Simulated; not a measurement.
Values are calculated unless marked as measured or tabulated.
At56+, configuration [Ar] 3d10 4s1 (the NIST ground configuration).

Code: a radial shooting solver on a logarithmic mesh with Libxc functionals. Model: Dirac Kohn-Sham, LB94 model potential, spin-unpolarised, spherical densities, finite nucleus; Fermi nuclear charge, rms radius 5.5391 fm.

Energy parts (eV):
part                   energy
kinetic             664924.74
electron-nucleus  -1304377.48
Hartree              92594.08
(The LB94 potential has no energy functional, so no total or exchange-correlation energy is given.)

Orbitals (lengths in bohr, moments of r in powers of bohr):
\begin{tabular}{lrrrrrr}
orbital & occ. & eigenvalue (eV) & <1/r> & <r^4> & <r> & <r^2> \\ \hline
1s1/2 & 2 & -99304.08 & 107.3 & 2.938e-07 & 0.01527 & 0.0003244 \\
2s1/2 & 2 & -20661.19 & 26.77 & 0.00004092 & 0.06334 & 0.004816 \\
2p1/2 & 2 & -20034.74 & 26.77 & 0.00002379 & 0.05170 & 0.003360 \\
2p3/2 & 4 & -17401.07 & 20.89 & 0.00004001 & 0.06095 & 0.004521 \\
3s1/2 & 2 & -7340.434 & 9.979 & 0.001363 & 0.1622 & 0.03018 \\
3p1/2 & 2 & -7059.291 & 9.910 & 0.001157 & 0.1526 & 0.02716 \\
3p3/2 & 4 & -6441.071 & 8.370 & 0.001650 & 0.1682 & 0.03277 \\
3d3/2 & 4 & -5990.281 & 8.265 & 0.001035 & 0.1451 & 0.02457 \\
3d5/2 & 6 & -5857.430 & 7.930 & 0.001149 & 0.1498 & 0.02606 \\
4s1/2 & 1 & -3678.350 & 4.947 & 0.01798 & 0.3178 & 0.1139 \\
\end{tabular}

The highest occupied level is 4s1/2 at -3678.4 eV. Summed over all electrons, <r^2> = 0.6494 bohr^2, which gives a Langevin (diamagnetic) susceptibility term of -0.514 x 10^-6 cm^3/mol. The electron density at the nucleus is 3.495e+06 e/bohr^3. The density falls to 0.001 e/bohr^3 at r = 0.74 bohr.

Cost: the run behind this took 0.13 s of wall time on one thread (processor not recorded).
